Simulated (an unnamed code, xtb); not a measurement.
C2H7FGeO: which of two isomers lies lower

We compare a, `CC[O][GeH2][F]`, a singlet, with b, `C[O][Ge@H]([CH3])[F]`, a singlet. Both are isolated molecules in the gas phase, relaxed with B3LYP-D3(BJ)/def2-SVP, each in the lowest conformer that the search found.

Which of the two would you expect CCSD(T)/def2-SVP + ΔMP2/def2-TZVPP electronic energies to favour?

Structure b; the calculation gives E(b) − E(a) = −0.318 eV.

How the difference moves with the method:

```csv
level,geometry,E(b) − E(a) (eV),departure from the last row (eV),"job, with rough time for the two"
GFN2-xTB,GFN2-xTB,+0.203,+0.521,optimisation
HF/STO-3G,GFN2-xTB,−0.232,+0.085,"single point, 0.42 s"
r2SCAN-D4/def2-SVP,GFN2-xTB,−0.250,+0.068,"single point, 4.1 s"
B3LYP-D3(BJ)/def2-SVP,B3LYP-D3(BJ)/def2-SVP,−0.236,+0.081,"optimisation, 52 s"
HF/def2-SVP,B3LYP-D3(BJ)/def2-SVP,−0.205,+0.112,part of the CCSD(T) run
MP2/def2-SVP,B3LYP-D3(BJ)/def2-SVP,−0.209,+0.108,part of the CCSD(T) run
CCSD(T)/def2-SVP,B3LYP-D3(BJ)/def2-SVP,−0.182,+0.136,single point
CCSD(T)/def2-SVP + ΔMP2/def2-TZVPP,B3LYP-D3(BJ)/def2-SVP,−0.318,,"single point, 58 s"
```

As drawn, b has 1 C–Ge, 1 C–H in place of 1 C–C, 1 Ge–H.

GFN2-xTB puts the two in the other order. The largest departure from CCSD(T)/def2-SVP + ΔMP2/def2-TZVPP is that of GFN2-xTB, 0.521 eV. The last row adds to CCSD(T) the change of the MP2 difference between the two basis sets, here −0.136 eV, a large step that makes the value less sure.

With thermal terms from frequencies at re-optimised GFN2-xTB minima (ideal gas, soft modes damped towards free rotors, one conformer each, 298.15 K, 1 atm): on the last row, ΔE + ΔZPE = −0.311, ΔH = −0.289, ΔG = −0.338 eV.

The correlated steps freeze 13 core orbitals; the filled d shell of Ge is correlated, in a basis made for valence electrons. Mirror images aren't counted in ΔG. Codes used: unnamed code, xtb 6.7.1; the last row on 2 threads of Arm Neoverse V2 on a shared host.
